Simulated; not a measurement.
Ideal-gas functions of `[NH2][Al]1[O][GeH2]1` at 500 K and 1 bar, from a frequency run at PBE0-D4/def2-TZVP.

Molar mass 133.63 g/mol, point group Cs (symmetry number 1), electronic degeneracy 1, moments of inertia 33.457, 286.193, 313.403 u Å². Harmonic wavenumbers (cm⁻¹, unscaled): 144, 149, 274, 339, 350, 391, 503, 587, 640, 658, 784, 886, 962, 1557, 2103, 2109, 3608, 3702.

Use S(trans) = R[1.5 ln M + 2.5 ln T − 1.1517]; rotational temperatures θ = 24.2544 K / I; S(rot) = R[ln(√π/σ · √(T³/θAθBθC)) + 1.5]; for each mode x = 1.438777 ν̃/T, S = R[x/(eˣ − 1) − ln(1 − e⁻ˣ)] and H = RT x/(eˣ − 1); 1 cm⁻¹ = 0.0119627 kJ/mol; R = 8.31446 J/(mol·K).

Task: By hand: the entropy, in J/(mol·K).

Result: Translation 180.7. Rotation: θ = 0.7249, 0.0847, 0.0774 K, giving 117.0. Vibration, mode by mode: 15.70, 15.42, 10.50, 8.84, 8.60, 7.76, 5.93, 4.88, 4.32, 4.15, 3.12, 2.47, 2.08, 0.52, 0.14, 0.14, 0.00, 0.00, in all 94.6. Electronic 0.0. Sum 392.3 J/(mol·K).

Task: By hand: H − E and G − E in kJ/mol, counted from the electronic energy.

Result: Zero-point energy ½ × 19746 × 0.0119627 = 118.1; thermal vibration 25.9; translation, rotation and pV give 4 RT = 16.6. H − E = 160.6 kJ/mol, and G − E = 160.6 − 500 × 392.3/1000 = -35.5 kJ/mol.

Vibration gives 24 % of the entropy, 31.1 J/(mol·K) of it from the modes under 150 cm⁻¹: soft modes count most, and the harmonic formula is weakest for them. The sum counts one conformer and one mirror image; others add a mixing term.

Wall-clock times of runs on this molecule (8 atoms): PBE0-D4/def2-TZVP relaxation, 31 s; PBE0-D4/def2-TZVP vibrational analysis, 2.8 min. They ran on 2 threads of Arm Neoverse V1. The hosts were shared with other jobs. The program was a development build.
